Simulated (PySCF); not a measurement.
C5H6O2.
SMILES with atom numbers: `[OH:1][CH2:2][c:3]1[cH:4][cH:5][cH:6][o:7]1`

Cartesian coordinates in Å at the PBE0-D3(BJ)/def2-SVP level; atoms count from 1:
```xyz
13
C5H6O2 angstrom
O     -2.374   -0.038   -0.958
C     -1.692   -0.413    0.209
C     -0.228   -0.160    0.137
C      0.888   -0.939    0.239
C      2.007   -0.063    0.071
C      1.483    1.177   -0.128
O      0.134    1.128   -0.085
H     -2.155    0.884   -1.132
H     -2.106    0.097    1.103
H     -1.850   -1.491    0.355
H      0.906   -2.013    0.409
H      3.063   -0.324    0.089
H      1.923    2.154   -0.309
```

NICS = −σ at a ghost point: NICS(0) at the centroid of the ring atoms, NICS(1) 1 Å to either side along the normal of their mean plane, zz for the tensor component along that normal. Level: GIAO PBE0/pcSseg-1 (PySCF, non-relativistic, gas phase) on the PBE0-D3(BJ)/def2-SVP geometry, one conformer.

Ring bond lengths (Å), with Mayer bond orders in brackets: C3–C4 1.364 (1.56), C4–C5 1.431 (1.25), C5–C6 1.362 (1.62), C6–O7 1.350 (1.08), O7–C3 1.356 (1.04).

Q: What do the NICS probes read (ppm)?

A: 
| ring | type | NICS(0) | NICS(1), two faces | NICS(1)zz, two faces | rms pucker (Å) | centre to ring atoms, mean (Å) |
| --- | --- | --- | --- | --- | --- | --- |
| C3–C4–C5–C6–O7 | 5-membered ring with O; formal bonds all aromatic | -11.9 | -10.2 / -10.3 | -25.7 / -26.1 | 0.00 | 1.17 |

Q: What can be read from them?

A: 
- C3–C4–C5–C6–O7: mean NICS(1)zz -25.9 ppm, shielded. The ring is flat and has no four-coordinate atom; by the NICS criterion it is aromatic.

Q: How equal are the bonds by HOMA? HOMA = 1 − mean of α(R − Ropt)² over the ring bonds, with Krygowski's 1993 parameters (CC: Ropt 1.388 Å, α 257.7 Å⁻²; CO: Ropt 1.265 Å, α 157.38 Å⁻²).

A: 
- C3–C4–C5–C6–O7: HOMA 0.35; the largest term is that of O7–C3, α(R − Ropt)² = 1.31.

Q: What is the mean of the two in-plane components of NICS at the first NICS(1) probe listed for ring C3–C4–C5–C6–O7, 1 Å off the ring?

A: The isotropic value is a third of the trace: (3 × -10.2 − (-25.7))/2 = -2.4 ppm.

Q: List the ring angles and the Hirshfeld charges of the ring atoms.

A: 
- C3–C4–C5–C6–O7: C3 109.7° (+0.049 e), C4 106.3° (-0.090 e), C5 105.9° (-0.090 e), C6 110.3° (+0.003 e), O7 107.8° (-0.067 e); sum 540.0° against 540° for a flat convex ring.

Q: What are the shieldings of the ring atoms and their hydrogens in the same run (means over atoms taken as equivalent)?

A: 
```csv
atoms,environment,σ isotropic (ppm),"principal values of the symmetric part, first atom (ppm)"
C3,substituted aromatic carbon,25.2,"-51.2, 26.2, 100.7"
C4,aromatic CH carbon,72.7,"-5.6, 68.3, 155.4"
C5,aromatic CH carbon,68.2,"-19.2, 65.8, 158.0"
C6,aromatic CH next to a ring oxygen,38.5,"-41.9, 50.6, 106.7"
O7,furan-type oxygen,34.5,"-99.9, -47.3, 250.6"
H11,aromatic hydrogen,24.96,"22.5, 25.4, 26.9"
H12,aromatic hydrogen,24.79,"22.9, 25.2, 26.3"
H13,aromatic hydrogen,23.90,"21.0, 25.0, 25.7"
```

The PBE0/pcSseg-1 NMR shielding run behind this (13 atoms in its input) needed 11 s of wall time on one thread (processor not recorded).
